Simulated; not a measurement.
The numbers below are computed, except where a source is named.
Species: Ra44+. Configuration: [Kr] 4d8. Code: a radial shooting solver on a logarithmic mesh with Libxc functionals. Model: Dirac Kohn-Sham, PBE, spin-unpolarised, spherical densities, point nucleus; open shells fill j = l - 1/2 first.

Spin-orbit splittings of the eigenvalues, e(l+1/2) - e(l-1/2), with zeta = 2 splitting/(2l+1) and mean radii in bohr:

\begin{tabular}{lrrrrr}
shell & occ. & splitting (eV) & zeta (eV) & <r> j=l-1/2 & <r> j=l+1/2 \\ \hline
2p & 6 & 3076 & 2051 & 0.04921 & 0.05889 \\
3p & 6 & 713.1 & 475.4 & 0.1469 & 0.1638 \\
3d & 10 & 148.1 & 59.25 & 0.1416 & 0.1466 \\
4p & 6 & 220.8 & 147.2 & 0.3168 & 0.3432 \\
4d & 8 & 45.10 & 18.04 & 0.3318 & 0.3391 \\
\end{tabular}

The calculation behind this needed 0.11 s on one thread of Arm Neoverse V2. The host was shared, so the time is rough.
